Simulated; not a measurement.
Relaxed structures of C₂H₄BCl, closed shell (PBE0-D4/def2-TZVP; forces vanish, vibrations not checked; lower isomers may exist, and structures with a doubtful reference or unclear bonds are left out; Å). Program: an electronic-structure code. Basis: def2-TZVPP. Cores are frozen in the correlated methods.

**Question.** Rank them by CCSD(T) energy, lowest first, and give each one's height above the lowest. Links in brackets join atoms within 1.22 times the sum of their covalent radii (1.1 for two metals). (Judge from chemistry; the value comes from the calculation.)
A.
C₂H₄BCl ([Cl][B]1[CH2][CH2]1)
```
8
angstrom
C -0.0176 0.6547 0.0151
C -0.0224 -0.7365 0.7244
B -0.9152 -0.4643 -0.4667
Cl -2.1004 -1.0254 -1.5745
H 0.8762 0.9214 -0.5422
H -0.4318 1.4925 0.5691
H -0.4398 -0.7779 1.7266
H 0.8683 -1.3490 0.6157
```
B.
C₂H₄BCl ([BH2][CH][CH][Cl])
```
8
angstrom
C -0.9081 -0.2845 -0.6383
C 0.1783 -0.4962 0.1121
B 0.9285 0.7202 0.6514
Cl -1.8707 -1.5203 -1.3260
H -1.2711 0.7096 -0.8742
H 0.5226 1.8158 0.3877
H 1.9069 0.6003 1.3274
H 0.4792 -1.5223 0.3044
```
C.
C₂H₄BCl ([CH3][CH][B][Cl])
```
8
angstrom
C 0.5988 0.8402 0.2437
C -0.0466 -0.5162 0.2442
B -0.9942 -1.0310 -0.6174
Cl -2.1489 -1.6909 -1.6483
H 0.2328 1.4669 -0.5709
H 0.4041 1.3714 1.1805
H 1.6850 0.7616 0.1360
H 0.2691 -1.2021 1.0321
```

**Answer.** By the calculation: A (0.0 kJ/mol), C (33.3 kJ/mol), B (78.6 kJ/mol). Heights count from the lowest.

The T1 diagnostic stays at or below 0.012.

For scale, one of the runs: CCSD(T)/def2-TZVPP, 191 basis functions, launched by `dft run in.yaml --threads 2 --pin off --events-out ev --progress --plain --max-ram 4352MiB`. Time: 52 s of wall clock on 2 CPU threads of an Arm Neoverse V1; the host was shared. Peak host memory: 2.1 GiB.
